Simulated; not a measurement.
The terbium ion Tb5+, 60 electrons, occupied as [Kr] 4d10 4f6 5s2 5p5 6s1 (not the ground configuration).

Method: non-relativistic Kohn-Sham, PBE, spin-polarised, spherical densities, point nucleus; open shells are filled with parallel spins first (spin-orbit coupling, left out, can overturn this in heavy ions); relativity is left out, which matters for an element this heavy; computed with a radial shooting solver on a logarithmic mesh with Libxc functionals.

Energy parts (hartree):
total: -11222.3042
kinetic: 11219.1793
electron-nucleus: -26468.9011
Hartree: 4270.1596
exchange-correlation: -242.7420

Orbitals (lengths in bohr, moments of r in powers of bohr; r(max) is where P^2 peaks; r(90%) holds 90 % of the orbital's charge):
orbital  occ.  eigenvalue (hartree)      <r>      <r^2>  r(90%)   r(max)
1s up       1             -1790.012  0.02333  0.0007278  0.0415  0.01547
1s down     1             -1790.008  0.02333  0.0007278  0.0415  0.01547
2s up       1             -288.5394  0.09927    0.01156   0.152  0.08471
2s down     1             -288.5334  0.09926    0.01156   0.152  0.08471
2p up       3             -274.8796  0.08416   0.008590   0.136  0.06593
2p down     3             -274.8740  0.08416   0.008590   0.136  0.06593
3s up       1             -66.28063   0.2559    0.07461   0.374   0.2357
3s down     1             -66.15046   0.2556    0.07445   0.373   0.2355
3p up       3             -60.17337   0.2457    0.06977   0.366   0.2231
3p down     3             -60.05424   0.2454    0.06960   0.366   0.2229
3d up       5             -48.78757   0.2178    0.05561   0.338   0.1779
3d down     5             -48.70112   0.2175    0.05543   0.338   0.1778
4s up       1             -15.44200   0.5728     0.3697   0.820   0.5354
4s down     1             -15.21104   0.5732     0.3701   0.821   0.5355
4p up       3             -13.02927   0.5847     0.3880   0.848   0.5398
4p down     3             -12.79911   0.5852     0.3887   0.848   0.5399
4d up       5              -8.71354   0.6129     0.4341   0.916   0.5442
4d down     5              -8.48460   0.6141     0.4360   0.918   0.5444
5s up       1              -4.03929    1.293      1.866    1.83    1.198
5s down     1              -3.90879    1.307      1.906    1.85    1.209
4f up       6              -3.36123   0.7117     0.6191    1.16   0.5246
5p up       3              -3.29637    1.398      2.190    2.00    1.279
5p down     2              -3.17922    1.415      2.243    2.02    1.292
4f down     0              -3.13736   0.7220     0.6408    1.18   0.5269
6s up       1              -1.62193    2.666      7.874    3.72    2.562
6s down     0              -1.54846    2.670      7.902    3.72    2.580

The highest occupied level is 6s up at -44.135 eV. The configuration is held as typed, so some empty levels lie below it. The spin density at the nucleus is 23.22 e/bohr^3 (1s -0.11, 2s -0.38, 3s -5.28, 4s 1.85, 5s 3.38, 6s 23.76). The density falls to 0.001 e/bohr^3 at r = 3.76 bohr.

Cost: the calculation behind this took 0.22 s of wall time on one thread (processor not recorded).
